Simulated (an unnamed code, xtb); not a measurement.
One start relaxed at several levels (xtb for GFN2-xTB, else the unnamed code in def2-TZVP; the unnamed code runs restricted): CH8NSi2 (charge +1), drawn as C[SiH2][SiH+]N.

```xyz
12

Si     0.7097    -0.2517     0.7143
Si    -0.4489     0.7650    -0.9007
N      0.1474     2.3012    -1.5954
C     -0.1734    -1.8171     1.2174
H      0.8210     0.6432     1.8754
H      2.0532    -0.5845     0.2183
H     -1.7011     0.1713    -1.3918
H     -0.6124     3.0057    -1.4651
H      0.2489     2.1475    -2.6234
H      0.4013    -2.3233     2.0198
H     -0.2582    -2.4916     0.3408
H     -1.1874    -1.5656     1.5904
```
Charge +1, spin multiplicity 1.

The start has about Cs symmetry, which a relaxation tends to keep; saddle points are then followed down their imaginary modes, and whether a run stops on one can hang on numerical noise. Bonds are judged by distance (1.2 times the sum of covalent radii, 1.32 for bridging hydrogen, 1.5 where pieces are held stiffly; atoms across a flat four-ring of two O, N, S or halogen bridges, and doubly bridged s-block atoms, are not joined).

```csv
level,first stationary point,lowering from it (kcal/mol),final structure,point group,C–Si bonds (Å),N–Si bonds (Å),Si–Si bonds (Å),lowest mode (cm⁻¹),"rough cost (core-s, shared machine)"
GFN2-xTB,"saddle of order 1 or more (379i, 19i cm⁻¹; values under 20i may be noise)",6.9,same bonds,C1,1.893,1.684,2.370,10,-
PBE-D3(BJ),minimum,0.0,same bonds,C1,1.867,1.669,2.370,37,500
```

GFN2-xTB: Another start of this set ends 17.6 kcal/mol lower at this level (C[SiH2][NH+]=[SiH2]; C1).
